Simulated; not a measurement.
Values are calculated unless marked as measured or tabulated.
Species: the protactinium ion Pa+. Configuration: [Rn] 5f2 7s2. Code: a radial shooting solver on a logarithmic mesh with Libxc functionals. Model: scalar-relativistic Kohn-Sham, PBEsol, spin-polarised, spherical densities, finite nucleus; open shells are filled with parallel spins first (spin-orbit coupling, left out, can overturn this in heavy ions); Fermi nuclear charge, rms radius 5.6995 fm; hard spherical wall at 3 bohr.

Normalised radial functions P(r) = r R(r), r in bohr:

| r | 6s up | 7s down |
|---|---|---|
| 0.00109 | 0.0663 | 0.0659 |
| 0.001431 | 0.0781 | 0.0777 |
| 0.001893 | 0.0913 | 0.0907 |
| 0.002485 | 0.1041 | 0.1035 |
| 0.003262 | 0.1157 | 0.1150 |
| 0.004282 | 0.1240 | 0.1232 |
| 0.00562 | 0.1258 | 0.1250 |
| 0.007377 | 0.1168 | 0.1161 |
| 0.009683 | 0.0924 | 0.0918 |
| 0.01271 | 0.0483 | 0.0480 |
| 0.01682 | -0.0180 | -0.0179 |
| 0.02207 | -0.0950 | -0.0945 |
| 0.02897 | -0.1636 | -0.1626 |
| 0.03803 | -0.1891 | -0.1878 |
| 0.04992 | -0.1342 | -0.1329 |
| 0.06552 | 0.0112 | 0.0118 |
| 0.086 | 0.1891 | 0.1884 |
| 0.1129 | 0.2659 | 0.2635 |
| 0.1494 | 0.1120 | 0.1081 |
| 0.1961 | -0.2011 | -0.2034 |
| 0.2573 | -0.3724 | -0.3665 |
| 0.3378 | -0.1354 | -0.1164 |
| 0.4434 | 0.3472 | 0.3623 |
| 0.5819 | 0.5369 | 0.4961 |
| 0.7638 | 0.1187 | -0.0096 |
| 1.003 | -0.5825 | -0.6626 |
| 1.327 | -0.9831 | -0.6112 |
| 1.741 | -0.8542 | 0.3028 |
| 2.286 | -0.4478 | 0.9871 |
| 3 | 0.0000 | 0.0000 |

6s up: eigenvalue -35.237 eV, 5 radial nodes at r = 0.0157, 0.0644, 0.166, 0.366, 0.801 bohr, <r> = 1.49 bohr, 90 % of the charge inside 2.08 bohr. 7s down: eigenvalue 42.994 eV, 6 radial nodes at r = 0.0157, 0.0643, 0.165, 0.361, 0.761, 1.61 bohr, <r> = 1.87 bohr, 90 % of the charge inside 2.57 bohr.

Run time: the calculation behind this took 0.33 s of wall time on one thread (processor not recorded).
